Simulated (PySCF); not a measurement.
C4H9FInN (SMILES C=[CH][In]([F])[N](C)C), singlet, at a GFN2-xTB geometry (such geometries of metal compounds can be far from the true shape) (all electrons, no relativity).

The PySCF input:
```python
from pyscf import gto, scf, mcscf
import numpy

mol = gto.Mole()
mol.atom = '''
    In   -0.173193   -0.303553   -0.024125
    F    -1.718648   -0.490678    1.272687
    C     0.075969   -2.138977   -1.326259
    C     1.021988   -2.244597   -2.229696
    H    -0.658226   -2.906084   -1.122619
    H     1.128041   -3.132324   -2.844804
    H     1.742827   -1.460160   -2.411045
    N     0.786350    1.679740    0.265687
    C     1.292922    1.770500    1.613929
    C    -0.187344    2.717010    0.023861
    H     1.800866    2.733163    1.737683
    H     0.502290    1.706997    2.378389
    H     2.015659    0.966252    1.780839
    H    -1.034713    2.687272    0.727184
    H     0.300051    3.692420    0.128821
    H    -0.568149    2.620869   -0.997312
'''
mol.basis = 'sto-3g'
mol.charge = 0
mol.spin = 0
mol.verbose = 4
mol.build()

mf = scf.RHF(mol)
mf.kernel()
mc = mcscf.CASSCF(mf, 8, 8)
mc.fix_spin_(ss=0.0)
mc.kernel()
occ = numpy.linalg.eigvalsh(mc.fcisolver.make_rdm1(mc.ci, mc.ncas, mc.nelecas))[::-1]
ss = mc.fcisolver.spin_square(mc.ci, mc.ncas, mc.nelecas)[0]
print('natural occupations', occ.round(4), ' <S^2>', round(ss, 4))
```

Task: What does this run give for the SCF-reference HOMO energy, SCF-reference Mulliken (on the basis functions themselves) charges in atom order, total energy, SCF-reference HOMO-LUMO gap, nuclear repulsion energy, SCF-reference dipole moment?

Result: 
```yaml
SCF-reference HOMO energy: -6.35 eV
SCF-reference Mulliken (on the basis functions themselves) charges in atom order: In1 0.92, F2 -0.34, C3 -0.22, C4 -0.15, H5 0.04, H6 0.05, H7 0.05, N8 -0.41, C9 -0.10, C10 -0.10, H11 0.05, H12 0.03, H13 0.04, H14 0.03, H15 0.05, H16 0.04
total_energy: -5989.546922 Ha
SCF-reference HOMO-LUMO gap: 11.81 eV
nuclear_repulsion_energy: 679.2954 Eh
SCF-reference dipole moment: 0.92 D
```

Task: Roughly what does it cost on one core?

Result: very roughly 22 core-seconds.
